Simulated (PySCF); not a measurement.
C4H11NSi.
SMILES with atom numbers: `[H]/[N:6]=[CH:5]\[SiH2:4][CH:2]([CH3:1])[CH3:3]` (hydrogens: H7, H8, H9 on C1; H10 on C2; H11, H12, H13 on C3; H14, H15 on Si4; H16 on C5; H17 on N6)

The same species was optimised twice, with GFN2-xTB and with PBE0-D3(BJ)/def2-SVP (PySCF), and the same property calculations (PySCF, gas phase) were run on both structures.

```csv
coordinate,GFN2-xTB,PBE0-D3(BJ)/def2-SVP,change
C5=N6 (Å),1.259,1.274,+0.015
C2–Si4 (Å),1.911,1.896,-0.015
Si4–C5 (Å),1.906,1.901,-0.005
C2–C3 (Å),1.526,1.528,+0.002
C1–C2 (Å),1.529,1.528,-0.001
C2–Si4–C5 (°),107.5,110.1,+2.6
Si4–C5–N6 (°),129.0,126.9,-2.1
C1–C2–C3 (°),110.3,112.0,+1.7
C1–C2–Si4 (°),111.7,110.9,-0.8
C3–C2–Si4 (°),111.1,111.5,+0.4
C1–C2–Si4–C5 (°),-62,-58,+4
C2–Si4–C5–N6 (°),116,113,-3
```

Rotational constants: A = 5200, B = 1548, C = 1306 MHz (GFN2-xTB) against A = 5198, B = 1553, C = 1310 MHz (PBE0-D3(BJ)/def2-SVP). Point groups within 0.08 Å: C1 and C1.

On the GFN2-xTB structure: lowest singlet, TDDFT (eV) 4.27 [CAM-B3LYP/def2-SVPD]; lowest triplet, Tamm–Dancoff (eV) 3.45 [CAM-B3LYP/def2-SVPD]; isotropic polarisability (au) 83.1 [CAM-B3LYP/def2-SVPD]; HOMO (eV) -8.34 [CAM-B3LYP/def2-SVPD]; LUMO (eV) 0.40 [CAM-B3LYP/def2-SVPD]; dipole (D) 2.40 [CAM-B3LYP/def2-SVPD]; HOMO (eV) -6.85 [PBE0/pcSseg-1]; LUMO (eV) -0.66 [PBE0/pcSseg-1]; dipole (D) 2.28 [PBE0/pcSseg-1]; GIAO shielding of C1/C3 (mean) (ppm) 165.7 [PBE0/pcSseg-1]; GIAO shielding of C2 (ppm) 171.5 [PBE0/pcSseg-1]; GIAO shielding of Si4 (ppm) 382.7 [PBE0/pcSseg-1]; GIAO shielding of C5 (ppm) -6.0 [PBE0/pcSseg-1]; GIAO shielding of N6 (ppm) -190.7 [PBE0/pcSseg-1].

What do these properties become on the PBE0-D3(BJ)/def2-SVP structure?

| property | level | on GFN2-xTB | on PBE0-D3(BJ)/def2-SVP | change |
| --- | --- | --- | --- | --- |
| lowest singlet, TDDFT (eV) | CAM-B3LYP/def2-SVPD | 4.27 | 4.34 | +0.07 |
| lowest triplet, Tamm–Dancoff (eV) | CAM-B3LYP/def2-SVPD | 3.45 | 3.50 | +0.05 |
| isotropic polarisability (au) | CAM-B3LYP/def2-SVPD | 83.1 | 84.3 | +1.2 |
| HOMO (eV) | CAM-B3LYP/def2-SVPD | -8.34 | -8.55 | -0.21 |
| LUMO (eV) | CAM-B3LYP/def2-SVPD | 0.40 | 0.24 | -0.16 |
| dipole (D) | CAM-B3LYP/def2-SVPD | 2.40 | 2.50 | +0.10 |
| energy, GFN2-xTB geometry as zero (kcal/mol) | CAM-B3LYP/def2-SVPD | 0.0 | -1.3 | -1.3 |
| HOMO (eV) | PBE0/pcSseg-1 | -6.85 | -7.08 | -0.23 |
| LUMO (eV) | PBE0/pcSseg-1 | -0.66 | -0.83 | -0.17 |
| dipole (D) | PBE0/pcSseg-1 | 2.28 | 2.37 | +0.09 |
| energy, GFN2-xTB geometry as zero (kcal/mol) | PBE0/pcSseg-1 | 0.0 | -1.4 | -1.4 |
| GIAO shielding of C1/C3 (mean) (ppm) | PBE0/pcSseg-1 | 165.7 | 164.5 | -1.2 |
| GIAO shielding of C2 (ppm) | PBE0/pcSseg-1 | 171.5 | 171.9 | +0.4 |
| GIAO shielding of Si4 (ppm) | PBE0/pcSseg-1 | 382.7 | 375.4 | -7.3 |
| GIAO shielding of C5 (ppm) | PBE0/pcSseg-1 | -6.0 | -10.8 | -4.8 |
| GIAO shielding of N6 (ppm) | PBE0/pcSseg-1 | -190.7 | -195.6 | -4.9 |

The heavy atoms differ by 0.038 Å rms after alignment. Among bonds between heavy atoms C2–Si4 and C5=N6 change most and about equally (-0.015 to +0.015 Å). Changes are differences of the printed values. Neither structure is proved a minimum here.

Conformer computed: `[H]/[N:6]=[CH:5]\[SiH2:4][CH:2]([CH3:1])[CH3:3]`: C1–C2–Si4–C5 -58°, C2–Si4–C5–N6 113°.

Wall-clock times with 17 atoms in the input: PBE0/pcSseg-1 NMR shielding (2 runs), 49 to 51 s each; PBE0-D3(BJ)/def2-SVP geometry optimisation, 71 s; TDDFT CAM-B3LYP/def2-SVPD (2 runs), 79 s to 4.5 min each. They ran on one thread of Arm Neoverse N1 or Intel Xeon at 2.7 GHz. This isn't a like-for-like benchmark. The hosts were shared with other jobs.
